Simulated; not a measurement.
Reactions of FH2O3V, SMILES `[O]=[V]([OH])([OH])[F]`.

Isolated molecules relaxed with PBE0-D4/def2-TZVP; ΔE leaves out vibrations. CBS: MP2 limit from def2 TZ/QZ plus the TZ coupled-cluster correction, frozen cores. This one scheme is used for every species. DFT in def2-TZVPP. For Br, Ge, V outer-core shells are correlated without core-valence functions, which leaves a few kJ/mol of doubt a bond. Scalar relativity is left out up to krypton. Each species was taken in one conformer, which may not be the lowest.

```json
{"reaction": "`[O]=[V]([OH])([OH])[F]` + `[SiH3][Al]([Cl])[Cl]` → `[O]=[V]([OH])([F])[Cl]` + `[OH][Al]([SiH3])[Cl]`", "CCSD(T)/CBS(def2) (kJ/mol)": "6"}
{"reaction": "`[O]=[V]([OH])([OH])[F]` + `[CH3][Al]([Br])[Br]` → `[CH3][V](=[O])([OH])[F]` + `[OH][Al]([Br])[Br]`", "CCSD(T)/CBS(def2) (kJ/mol)": "-1"}
{"reaction": "`[O]=[V]([OH])([OH])[F]` + `COCC=S` → `C[O][V](=[O])([OH])[F]` + `OCC=S`", "CCSD(T)/CBS(def2) (kJ/mol)": "-17"}
{"reaction": "`[O]=[V]([OH])([OH])[F]` + `CB1[SiH2][SiH2]1` → `[CH3][V](=[O])([OH])[OH]` + `FB1[SiH2][SiH2]1`", "CCSD(T)/CBS(def2) (kJ/mol)": "71"}
{"reaction": "`[O]=[V]([OH])([OH])[F]` + `[CH3][GeH]([NH2])[Cl]` → `[NH2][V](=[O])([OH])[OH]` + `[CH3][GeH]([F])[Cl]`", "CCSD(T)/CBS(def2) (kJ/mol)": "38"}
{"reaction": "`[O]=[V]([OH])([OH])[F]` + HCl → `[O]=[V]([OH])([F])[Cl]` + H₂O", "CCSD(T)/CBS(def2) (kJ/mol)": "?"}
{"reaction": "`[O]=[V]([OH])([OH])[F]` + CH₃OH → `C[O][V](=[O])([OH])[F]` + H₂O", "CCSD(T)/CBS(def2) (kJ/mol)": "-22"}
{"reaction": "`[O]=[V]([OH])([OH])[F]` + `OCN[SiH3]` → `[O]=[V]([OH])([OH])[OH]` + `FCN[SiH3]`", "CCSD(T)/CBS(def2) (kJ/mol)": "?"}
```

(1) Fill in the missing values. (Estimate.)

Largest T1 diagnostic: 0.033, for `[NH2][V](=[O])([OH])[OH]`, so its coupled-cluster energy is less sure.

Results:

(1) The calculation gave: `[O]=[V]([OH])([OH])[F]` + HCl → `[O]=[V]([OH])([F])[Cl]` + H₂O: -19.3 kJ/mol; `[O]=[V]([OH])([OH])[F]` + `OCN[SiH3]` → `[O]=[V]([OH])([OH])[OH]` + `FCN[SiH3]`: +14.8 kJ/mol.

Wall times of runs on species here (2 to 11 atoms): PBE0-D4/def2-TZVPP single point (22 runs), 0.2 to 7 s each on 2 to 4 threads, plus one NVIDIA H100 GPU for one of the runs; CCSD(T)/def2-TZVPP single point (22 runs), 0.25 s to 7.2 min each on 2 to 4 threads, plus one NVIDIA H100 GPU for one of the runs. They ran on various AMD EPYC, Arm Neoverse and Intel Xeon processors (where recorded). Some hosts and some GPUs were shared, and the program was a development build.
